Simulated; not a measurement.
Nudged elastic band run: ClFH₄OSi

The input (input.yaml):

```yaml
crystal:
  periodic: [false, false, false]
  atoms:
    - { symbol: Si, position_ang: [0.295174, -0.027241, -0.013088] }
    - { symbol: Cl, position_ang: [0.45113, -0.663143, 1.943134] }
    - { symbol: H, position_ang: [1.691995, 0.257341, -0.420136] }
    - { symbol: F, position_ang: [-0.469224, 1.386459, -0.07549] }
    - { symbol: H, position_ang: [-0.317262, -1.059264, -0.865997] }
    - { symbol: O, position_ang: [-2.422428, -0.35232, 0.625306] }
    - { symbol: H, position_ang: [-2.409141, -0.653073, 1.543915] }
    - { symbol: H, position_ang: [-2.540244, 0.60494, 0.687255] }
basis:
  gaussian: { orbitals: "6-31G*" }
hamiltonian:
  xc: pbe0
  dispersion: d4
neb:
  order_check: false
  images: 7
  f_tol: 0.05
  max_iterations: 60
  final_atoms:
    - { symbol: Si, position_ang: [-0.33971908, 0.06534992, -0.62872926] }
    - { symbol: Cl, position_ang: [-0.59807888, -0.20680265, 3.61860157] }
    - { symbol: H, position_ang: [1.01674883, -0.10357424, -0.07354099] }
    - { symbol: F, position_ang: [-0.57665975, 1.59787616, -1.03379062] }
    - { symbol: H, position_ang: [-0.61878067, -0.75637497, -1.83181656] }
    - { symbol: O, position_ang: [-1.36184515, -0.37200315, 0.60683289] }
    - { symbol: H, position_ang: [-2.30291969, -0.45075678, 0.40673323] }
    - { symbol: H, position_ang: [-0.9387456, -0.28001529, 2.36060874] }
  initial_path:
    images:
      - { positions_ang: [[0.295174, -0.027241, -0.013088], [0.45113, -0.663143, 1.943134], [1.691995, 0.257341, -0.420136], [-0.469224, 1.386459, -0.07549], [-0.317262, -1.059264, -0.865997], [-2.422428, -0.35232, 0.625306], [-2.409141, -0.653073, 1.543915], [-2.540244, 0.60494, 0.687255]] }
      - { positions_ang: [[0.21884531, -0.00833738, -0.01153529], [0.35136752, -0.56724678, 2.0699901], [1.60746854, 0.21747626, -0.44646983], [-0.54032402, 1.39293477, -0.14171689], [-0.41960683, -1.05965342, -0.80635182], [-2.28497408, -0.26625434, 0.63467489], [-2.41748482, -0.6272428, 1.16515719], [-2.23529162, 0.41202269, 0.96115065]] }
      - { positions_ang: [[0.14251661, 0.01056623, -0.00998258], [0.25160504, -0.47135056, 2.19684619], [1.52294209, 0.17761153, -0.47280365], [-0.61142404, 1.39941054, -0.20794378], [-0.52195165, -1.06004285, -0.74670663], [-2.14752016, -0.18018869, 0.64404377], [-2.42582865, -0.6014126, 0.78639939], [-1.93033923, 0.21910539, 1.23504629]] }
      - { positions_ang: [[0.06618792, 0.02946985, -0.00842987], [0.15184256, -0.37545434, 2.32370229], [1.43841563, 0.13774679, -0.49913748], [-0.68252407, 1.40588631, -0.27417067], [-0.62429648, -1.06043227, -0.68706145], [-2.01006624, -0.09412303, 0.65341266], [-2.43417247, -0.57558239, 0.40764158], [-1.62538685, 0.02618808, 1.50894194]] }
      - { positions_ang: [[-0.01014078, 0.04837347, -0.00687716], [0.05208008, -0.27955812, 2.45055838], [1.35388917, 0.09788206, -0.5254713], [-0.75362409, 1.41236208, -0.34039756], [-0.7266413, -1.0608217, -0.62741626], [-1.87261232, -0.00805737, 0.66278155], [-2.4425163, -0.54975219, 0.02888377], [-1.32043446, -0.16672922, 1.78283759]] }
      - { positions_ang: [[-0.09253535, 0.05261758, -0.16234019], [-0.11045966, -0.26136925, 2.74256918], [1.26960408, 0.04751798, -0.41248872], [-0.709383, 1.4587406, -0.51374583], [-0.69967614, -0.98471001, -0.92851634], [-1.74492053, -0.09904382, 0.64879439], [-2.40761715, -0.52500334, 0.12334614], [-1.22501225, -0.19505074, 1.92728037]] }
      - { positions_ang: [[-0.17492993, 0.05686169, -0.31780321], [-0.2729994, -0.24318038, 3.03457997], [1.185319, -0.00284609, -0.29950615], [-0.66514192, 1.50511912, -0.68709409], [-0.67271099, -0.90859833, -1.22961641], [-1.61722874, -0.19003026, 0.63480722], [-2.37271799, -0.50025449, 0.2178085], [-1.12959003, -0.22337225, 2.07172316]] }
      - { positions_ang: [[-0.2573245, 0.0611058, -0.47326624], [-0.43553914, -0.22499152, 3.32659077], [1.10103391, -0.05321016, -0.18652357], [-0.62090083, 1.55149764, -0.86044236], [-0.64574583, -0.83248665, -1.53071648], [-1.48953695, -0.2810167, 0.62082006], [-2.33781884, -0.47550564, 0.31227087], [-1.03416782, -0.25169377, 2.21616595]] }
      - { positions_ang: [[-0.33971908, 0.06534992, -0.62872926], [-0.59807888, -0.20680265, 3.61860157], [1.01674883, -0.10357424, -0.07354099], [-0.57665975, 1.59787616, -1.03379062], [-0.61878067, -0.75637497, -1.83181656], [-1.36184515, -0.37200315, 0.60683289], [-2.30291969, -0.45075678, 0.40673323], [-0.9387456, -0.28001529, 2.36060874]] }
```

Run as:

```bash
$ dft run input.yaml --threads 1 --pin off --max-ram 2048MiB --backend cpu --events-out ev --progress --plain --runs-dir out
```

Output, in part (warnings, iteration lines, the closing report on the highest movable image, with atoms numbered from 0):

```
NEB end point (image 0): max|allowed force component| = 2.327e-2 eV/Å (the criterion of neb.relax_end_points is 1.000e-2)
NEB end point (image 8): max|allowed force component| = 2.165e-2 eV/Å (the criterion of neb.relax_end_points is 1.000e-2)
NEB iter   1: max|band force component| = 1.162e2 eV/Å  barrier→ = 20.4987 eV  barrier← = 20.5339 eV  Δτ_max = 0.2000 Å  (223 SCF iters)
NEB iter   2: max|band force component| = 2.404e1 eV/Å  barrier→ = 3.4820 eV  barrier← = 3.5172 eV  Δτ_max = 0.2000 Å  (206 SCF iters)
NEB iter   3: max|band force component| = 1.543e1 eV/Å  barrier→ = 1.6647 eV  barrier← = 1.6999 eV  Δτ_max = 0.1999 Å  (190 SCF iters)
NEB iter   4: max|band force component| = 5.737e0 eV/Å  barrier→ = 1.2628 eV  barrier← = 1.2980 eV  Δτ_max = 0.1971 Å  (189 SCF iters)
NEB iter   5: max|band force component| = 2.657e0 eV/Å  barrier→ = 1.1913 eV  barrier← = 1.2265 eV  Δτ_max = 0.0951 Å  (187 SCF iters)
NEB iter   6: max|band force component| = 1.469e0 eV/Å  barrier→ = 1.1238 eV  barrier← = 1.1590 eV  Δτ_max = 0.0911 Å  (188 SCF iters)
NEB iter   7: max|band force component| = 1.016e0 eV/Å  barrier→ = 1.0639 eV  barrier← = 1.0991 eV  Δτ_max = 0.1790 Å  (193 SCF iters)
NEB iter   8: max|band force component| = 5.853e-1 eV/Å  barrier→ = 0.9313 eV  barrier← = 0.9665 eV  Δτ_max = 0.2000 Å  (191 SCF iters)
NEB iter   9: max|band force component| = 5.294e-1 eV/Å  barrier→ = 0.7458 eV  barrier← = 0.7809 eV  Δτ_max = 0.1977 Å  (193 SCF iters)
NEB iter  10: max|band force component| = 5.226e-1 eV/Å  barrier→ = 0.6818 eV  barrier← = 0.7170 eV  Δτ_max = 0.1985 Å  (192 SCF iters)
NEB iter  11: max|band force component| = 5.700e-1 eV/Å  barrier→ = 0.6334 eV  barrier← = 0.6686 eV  Δτ_max = 0.1002 Å  (191 SCF iters)
NEB iter  12: max|band force component| = 5.060e-1 eV/Å  barrier→ = 0.5651 eV  barrier← = 0.6003 eV  Δτ_max = 0.0995 Å  (194 SCF iters)
NEB iter  13: max|band force component| = 6.803e-1 eV/Å  barrier→ = 0.6104 eV  barrier← = 0.6456 eV  CI = image 5  Δτ_max = 0.0998 Å  (195 SCF iters)
NEB iter  14: max|band force component| = 5.262e-1 eV/Å  barrier→ = 0.6963 eV  barrier← = 0.7315 eV  CI = image 5  Δτ_max = 0.2000 Å  (195 SCF iters)
NEB iter  15: max|band force component| = 9.278e-1 eV/Å  barrier→ = 0.7720 eV  barrier← = 0.8072 eV  CI = image 5  Δτ_max = 0.0997 Å  (189 SCF iters)
NEB iter  16: max|band force component| = 6.595e-1 eV/Å  barrier→ = 0.7493 eV  barrier← = 0.7845 eV  CI = image 5  Δτ_max = 0.0432 Å  (195 SCF iters)
NEB iter  17: max|band force component| = 2.229e-1 eV/Å  barrier→ = 0.7416 eV  barrier← = 0.7768 eV  CI = image 5  Δτ_max = 0.0408 Å  (188 SCF iters)
NEB iter  18: max|band force component| = 8.973e-2 eV/Å  barrier→ = 0.7371 eV  barrier← = 0.7723 eV  CI = image 5  Δτ_max = 0.0204 Å  (183 SCF iters)
NEB iter  19: max|band force component| = 8.376e-2 eV/Å  barrier→ = 0.7361 eV  barrier← = 0.7712 eV  CI = image 5  Δτ_max = 0.0135 Å  (174 SCF iters)
NEB iter  20: max|band force component| = 5.680e-2 eV/Å  barrier→ = 0.7356 eV  barrier← = 0.7708 eV  CI = image 5  Δτ_max = 0.0079 Å  (164 SCF iters)
NEB iter  21: max|band force component| = 1.502e-2 eV/Å  barrier→ = 0.7354 eV  barrier← = 0.7706 eV  CI = image 5  Δτ_max = 0.0000 Å  (323 SCF iters)
Total energy: -25217.97592669 eV, -926.7435219479 hartree
Atom 0 at    -0.222257     0.088077    -0.157645 Å, force    -0.013696     0.002508    -0.011447 eV/Å
Atom 1 at     0.070049    -1.265024     2.128577 Å, force     0.002159     0.005766     0.001783 eV/Å
Atom 2 at     0.913874     0.872878     0.336536 Å, force     0.004373     0.000740     0.002956 eV/Å
Atom 3 at    -0.872268     0.940821    -1.368466 Å, force     0.005104    -0.003588     0.010788 eV/Å
Atom 4 at    -0.113021    -1.270661    -0.706910 Å, force     0.001322    -0.001448    -0.000624 eV/Å
Atom 5 at    -1.644055     0.325116     0.930352 Å, force     0.003875    -0.009564    -0.000584 eV/Å
Atom 6 at    -2.522786     0.172160     0.543366 Å, force    -0.001941     0.006490     0.000008 eV/Å
Atom 7 at    -1.329536    -0.369668     1.719089 Å, force    -0.001196    -0.000905    -0.002879 eV/Å
Dipole moment:    -0.648212     0.276946    -0.458380 e Å
```

It converged. A vibrational analysis at the climbing image gives one clearly imaginary mode, 290i cm⁻¹: a first-order saddle point. The orbitals stay closed-shell, which can raise the energy where a bond breaks towards radicals; this wasn't checked here.

Final band (atoms are numbered from 1 in the order of the input):

| image | path coordinate (Å) | energy (eV) | Si1–Cl2 (Å) | O6–H8 (Å) | Si1–O6 (Å) |
| --- | --- | --- | --- | --- | --- |
| 0 | 0.00 | 0.00 | 2.06 | 0.97 | 2.81 |
| 1 | 1.13 | 0.05 | 2.07 | 0.97 | 2.81 |
| 2 | 2.26 | 0.10 | 2.06 | 0.97 | 2.83 |
| 3 | 3.38 | 0.22 | 2.08 | 0.97 | 2.42 |
| 4 | 4.51 | 0.52 | 2.19 | 0.97 | 2.02 |
| 5 | 5.64 | 0.74 | 2.67 | 1.10 | 1.81 |
| 6 | 6.87 | 0.01 | 3.71 | 1.82 | 1.67 |
| 7 | 8.10 | -0.03 | 4.18 | 1.81 | 1.66 |
| 8 | 9.33 | -0.04 | 4.26 | 1.81 | 1.66 |

Run time: 8.1 min on 1 thread of Arm Neoverse V1 (shared host), peak memory 0.18 GiB.
